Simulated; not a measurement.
`[NH2][Zn][AlH][F]` + H₂ → `[F][AlH2]` + `[NH2][ZnH]` at 600 K and 1 bar (hydrogenolysis of the Al–Zn bond).

Program: an electronic-structure code. Geometries: PBE0-D4/def2-TZVP. ΔE: electronic, gas phase. CCSD(T)/CBS adds triple-zeta CCSD(T) − MP2 to the extrapolated MP2 energy (def2 sets, frozen cores). This one scheme is used for every species. Scalar relativity is left out up to krypton. One conformer a species, not always the lowest.

```json
{"species": "`[NH2][Zn][AlH][F]`", "CCSD(T)/CBS energy (Eh)": "-2176.77907", "H − E (kJ/mol)": "145.0", "S (J/(mol·K))": "441.5"}
{"species": "H₂", "CCSD(T)/CBS energy (Eh)": "-1.17544", "H − E (kJ/mol)": "43.9", "S (J/(mol·K))": "150.8"}
{"species": "`[F][AlH2]`", "CCSD(T)/CBS energy (Eh)": "-343.06661", "H − E (kJ/mol)": "68.4", "S (J/(mol·K))": "279.9"}
{"species": "`[NH2][ZnH]`", "CCSD(T)/CBS energy (Eh)": "-1834.88092", "H − E (kJ/mol)": "113.5", "S (J/(mol·K))": "307.4"}
```

H − E and S are ideal-gas, rigid-rotor, harmonic terms from PBE0-D4/def2-TZVP, for one conformer and one mirror image of each species. For small species the MP2-based limit differs from directly extrapolated CCSD(T) by up to some mEh (0.8 for H₂); such offsets cancel only in part. 1 Eh = 2625.50 kJ/mol, R = 8.31446 J/(mol·K).

Question: By hand: ΔE, ΔH, ΔS and ΔG.

Answer: ΔE = (-343.06661) + (-1834.88092) − (-2176.77907) − (-1.17544) = 0.00698 Eh = 18.3 kJ/mol. Δ(H − E) = 68.4 + 113.5 − 145.0 − 43.9 = -7.0, so ΔH = 11.3 kJ/mol. ΔS = 279.9 + 307.4 − 441.5 − 150.8 = -5.0 J/(mol·K). ΔG = 11.3 − 600 × (-5.0)/1000 = 14.3 kJ/mol.

Question: By hand: the equilibrium constant, and the temperature at which ΔG would vanish if ΔH and ΔS stayed fixed.

Answer: log₁₀ K = −ΔG/(RT ln 10) = -1.2. ΔH and −TΔS have one sign here, so there is no such temperature.

The number of gas molecules stays the same, so ΔS is small and ΔH decides. A doubt of 5 kJ/mol in ΔE shifts log₁₀ K by 0.4 here. Other conformers and mirror images would add mixing entropy, several J/(mol·K) or more a flexible species. These are equilibria of isolated gas molecules and say nothing of rates. Largest T1 diagnostic: 0.016 (customary marks: 0.02 for closed shells, 0.045 for open ones).

ΔS is within the doubt of such terms, so its sign, and with it that verdict, could turn.

Wall-clock times of runs on species here (2 to 7 atoms): PBE0-D4/def2-TZVP relaxation (4 runs), 0.15 s to 1.7 min each; PBE0-D4/def2-TZVP vibrational analysis (4 runs), 0.15 s to 2.5 min each. They ran on 2 to 4 threads of Arm Neoverse V1 or Arm Neoverse V2 (where recorded). Some hosts were shared, and the program was a development build.
